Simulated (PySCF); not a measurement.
# A survey of ¹⁷O NMR shifts

[PySCF 2.14: shieldings: GIAO PBE0/pcSseg-1; coordinates at the PBE0-D3(BJ)/def2-SVP level; a single conformation; relativity neglected; isolated molecule; equivalent nuclei averaged]

Shieldings were converted by a linear fit to measured shifts: ¹⁷O (scatter 14.2 ppm rms vs liquid water, solution or neat liquid). Occasional misses reach two or three times the rms, and more in compound classes unlike the fitted ones.

Q: Give the ¹⁷O shifts of `CCOC[C@H](F)C(F)(F)F`, `FCCCOCC(F)(F)F`, `CCO[C@@H](F)CC(F)(F)F`, `C=C(/C=C/F)CB(O)O`, `C=C[C@@H]1COBO[C@H]1F`.

A: 
| compound | environment | δ (ppm) |
| --- | --- | --- |
| CCOC[C@H](F)C(F)(F)F | ether oxygen | -4.7 |
| FCCCOCC(F)(F)F | ether oxygen | -13.9 |
| CCO[C@@H](F)CC(F)(F)F | ether oxygen | 63.1 |
| C=C(/C=C/F)CB(O)O | oxygen bonded to B, H (×2) | 79.2 |
| [CH2:1]=[CH:2][C@@H:3]1[CH2:4][O:5][BH:6][O:7][C@H:8]1[F:9] | O7: oxygen bonded to C, B, in a 6-membered ring | 117.2 |
| [CH2:1]=[CH:2][C@@H:3]1[CH2:4][O:5][BH:6][O:7][C@H:8]1[F:9] | O5: oxygen bonded to C, B, in a 6-membered ring | 79.1 |

Unscaled 11B shifts against computed BF3·OEt2 can miss by 10 ppm or more.

Cost: 5 timed runs behind this (PBE0/pcSseg-1 NMR shielding; inputs of 17 to 18 atoms) needed 25 s to 2.2 min of wall time each (median 99 s), on one thread of Arm Neoverse V2 or Intel Xeon at 2.5 GHz. The hosts were shared with other jobs, which can slow a run.
